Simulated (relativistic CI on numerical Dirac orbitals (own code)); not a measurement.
**Energy levels of Lv⁹¹⁺**

These numbers are calculated, not measured: Dirac-Coulomb-Breit CI, KLI orbitals optimised for each configuration, model QED (radiative potential, 1s self-energy scaled to tabulated hydrogen-like ionisation energies up to Z = 110 and extrapolated), unscaled Slater integrals (own radial code, finite nucleus).

CI space (outside the closed core [Ne]): 3s²3p⁶3d⁷, 3s²3p⁵3d⁸, 3s²3p⁴3d⁹, 3s3p⁶3d⁸, 3p⁶3d⁹, 3s²3p⁶3d⁶4s, 3s3p⁵3d⁹, 3s²3p⁶3d⁶4p, 3s²3p⁶3d⁶4d, 3s²3p⁴3d⁸4s, 3s²3p⁵3d⁷4s, 3s²3p⁶3d⁶4f, 3s²3p⁶3d⁵4s², 3s²3p⁴3d⁸4p, 3s²3p⁶3d⁵4s4p, 3s²3p⁵3d⁷4p, 3s²3p⁴3d⁸4d, 3s²3p⁶3d⁵4s4d, 3s²3p⁶3d⁶5s, 3s²3p⁶3d⁵4p², 3s²3p⁵3d⁶4s², 3s²3p⁵3d⁷4d, 3s3p⁵3d⁸4s, 3s²3p⁶3d⁶5p, 3s²3p⁵3d⁷4f, 3s²3p⁶3d⁶5d, 3s3p⁶3d⁷4s, 3s²3p⁶3d⁶5f, 3s3p⁵3d⁸4d, 3s3p⁶3d⁷4p, 3s²3p⁵3d⁷5s, 3p⁶3d⁸4s, 3p⁶3d⁸4p, 3p⁶3d⁷4s². Levels of other configurations are missing.

The lowest level is 3s²3p⁶3d⁷ ⁴F9/2, with 50 % of that term; Hund's rules for 3s²3p⁶3d⁷ give ⁴F with J = 9/2, in agreement.

```
No.  Configuration  Term     J  E (10³ cm⁻¹)    %  Landé g  Lifetime (s)
  1      3s²3p⁶3d⁷    ⁴F   9/2           0.0   50    1.175              
  2      3s²3p⁶3d⁷    ²P   3/2         211.3   49    1.174              
  3      3s²3p⁶3d⁷    ²D   5/2         335.9   54    1.175      3.02e-02
  4      3s²3p⁶3d⁷    ⁴F   7/2        4585.7   79    1.135      4.22e-10
  5      3s²3p⁶3d⁷    ⁴F   9/2        4648.6   42    1.096      8.16e-10
  6      3s²3p⁶3d⁷    ⁴P   3/2        4748.0   38    1.035      4.36e-10
  7      3s²3p⁶3d⁷    ²H  11/2        4751.7  100    1.058      9.77e-09
  8      3s²3p⁶3d⁷    ⁴P   5/2        4780.9   50    1.333      8.05e-10
  9      3s²3p⁶3d⁷    ²P   1/2        4786.5   52    1.589      6.58e-10
 10      3s²3p⁶3d⁷    ²F   7/2        4899.2   66    1.035      3.94e-09
 11      3s²3p⁶3d⁷    ²F   5/2        4953.5   55    1.023      1.59e-09
 12      3s²3p⁶3d⁷    ²D   3/2        5250.2   88    0.800      1.59e-09
 13      3s²3p⁶3d⁷    ⁴F   5/2        9261.8   72    1.050      2.51e-10
 14      3s²3p⁶3d⁷    ⁴P   3/2        9338.6   37    1.112      2.90e-10
 15      3s²3p⁶3d⁷    ²H   9/2        9353.1   54    0.985      4.82e-10
 16      3s²3p⁶3d⁷    ²G   7/2        9393.7   49    1.002      4.82e-10
 17      3s²3p⁶3d⁷    ⁴P   1/2        9412.5   52    1.690      3.90e-10
 18      3s²3p⁵3d⁸   ⁴G°  11/2        9698.1   83    1.210      1.32e-12
 19      3s²3p⁶3d⁷    ²D   5/2        9793.6   61    1.146      4.40e-10
 20      3s²3p⁵3d⁸   ²D°   5/2        9880.6   54    1.183      3.00e-13
 21      3s²3p⁵3d⁸   ²F°   7/2        9900.7   52    1.209      5.68e-13
 22      3s²3p⁵3d⁸   ⁴F°   9/2        9962.6   56    1.192      1.15e-13
 23      3s²3p⁵3d⁸   ²P°   1/2       10164.4   58    1.080      9.21e-14
 24      3s²3p⁵3d⁸   ²F°   7/2       10356.6   46    1.196      5.35e-14
 25      3s²3p⁵3d⁸   ²P°   3/2       10394.8   62    1.247      2.16e-13
 26      3s²3p⁵3d⁸   ²D°   5/2       10403.0   58    1.145      9.74e-14
 27      3s²3p⁵3d⁸   ²P°   3/2       10546.2   46    1.245      5.68e-14
 28      3s²3p⁶3d⁷    ²D   3/2       14038.7   47    0.777      2.06e-10
 29      3s²3p⁵3d⁸   ⁴G°   9/2       14379.2   63    1.137      2.95e-13
 30      3s²3p⁵3d⁸   ⁴F°   7/2       14462.8   33    1.192      2.25e-13
 31      3s²3p⁵3d⁸   ²H°  11/2       14633.9   83    1.088      2.72e-13
 32      3s²3p⁵3d⁸   ⁴P°   5/2       14639.9   36    1.206      1.47e-13
 33      3s²3p⁵3d⁸   ²D°   3/2       14648.0   43    1.022      1.15e-13
 34      3s²3p⁵3d⁸   ⁴D°   5/2       14655.7   50    1.234      1.61e-13
 35      3s²3p⁵3d⁸   ²S°   1/2       14661.4   38    1.463      1.15e-13
 36      3s²3p⁵3d⁸   ²G°   7/2       14721.4   47    1.036      1.26e-13
 37      3s²3p⁵3d⁸   ²D°   5/2       14875.5   37    1.156      6.93e-14
 38      3s²3p⁵3d⁸   ²G°   7/2       14899.9   38    1.090      6.10e-14
 39      3s²3p⁵3d⁸   ²G°   9/2       14943.4   66    1.061      6.20e-14
 40      3s²3p⁵3d⁸   ⁴S°   3/2       14950.6   38    1.408      6.43e-14
 41      3s²3p⁵3d⁸   ²D°   3/2       15093.8   55    0.989      8.09e-14
 42      3s²3p⁵3d⁸   ²F°   5/2       15145.4   74    0.916      8.21e-14
 43      3s²3p⁵3d⁸   ²P°   1/2       15186.8   68    0.639      8.73e-14
 44      3s²3p⁵3d⁸   ⁴D°   3/2       19269.0   29    0.907      9.24e-14
 45      3s²3p⁵3d⁸   ²G°   7/2       19365.8   37    0.988      9.05e-14
```

Energies count from the lowest computed level; ° marks odd parity; lifetimes are radiative, by E1, M1, E2, M2, E3 decay to levels of this space only; some are left blank where a channel outside the calculation adds to the decay or the decay crosses a small, uncertain gap.

The mean weight of the leading LS term, summed over parents, in these 45 levels is 54 %, and that of the leading jj configuration (from the same eigenvectors) 100 %, so jj coupling describes them better and the LS labels are nominal.

At this charge energies of transitions that change n are usually good to better than 1 %, and those within a shell (Δn = 0) to a few per cent.

LS names give the leading component of a level, which can be under half, so a name can repeat, a term be missing and a line seem to break the LS rules.

Timing: the calculation behind this took 12 s of wall time on one thread (processor not recorded).
